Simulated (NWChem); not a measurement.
Molecule: C4H2O3; SMILES C#CC1OC(=O)O1

```xyz
9

C      0.6127     2.7888     0.0000
C      0.0523     1.7212     0.0000
C     -0.6751     0.4701     0.0000
O     -0.2657    -0.4714    -1.0229
C      0.0924    -1.3207     0.0000
O      0.5432    -2.4159     0.0000
O     -0.2657    -0.4714     1.0229
H      1.1282     3.7234     0.0000
H     -1.7603     0.5998     0.0000
```
Atoms are numbered in this order, from 1.

Computed with NWChem. Coordinates come from a B3LYP/6-31G* (spherical d) optimisation. GIAO values for the isolated, static molecule; σ is the absolute isotropic shielding, δ = σ(reference) − σ with the isolated reference molecule computed at the same levels (13C: tetramethylsilane, 1H: tetramethylsilane, 17O: water).

For level PBE/pcSseg-1:

```yaml
"δ C1 (ppm)": 88.6
"δ C2 (ppm)": 77.6
"δ C3 (ppm)": 87.6
"δ O4 (ppm)": 278.3
"δ C5 (ppm)": 152.0
"δ O6 (ppm)": 325.1
"δ H8 (ppm)": 2.65
```

### Question
What are these values for level BHandHLYP/pcSseg-1?

### Answer
| Property | Result |
|---|---|
| δ C1 (ppm) | 92.4 |
| δ C2 (ppm) | 75.4 |
| δ C3 (ppm) | 85.0 |
| δ O4 (ppm) | 255.5 |
| δ C5 (ppm) | 157.9 |
| δ O6 (ppm) | 333.2 |
| δ H8 (ppm) | 3.00 |
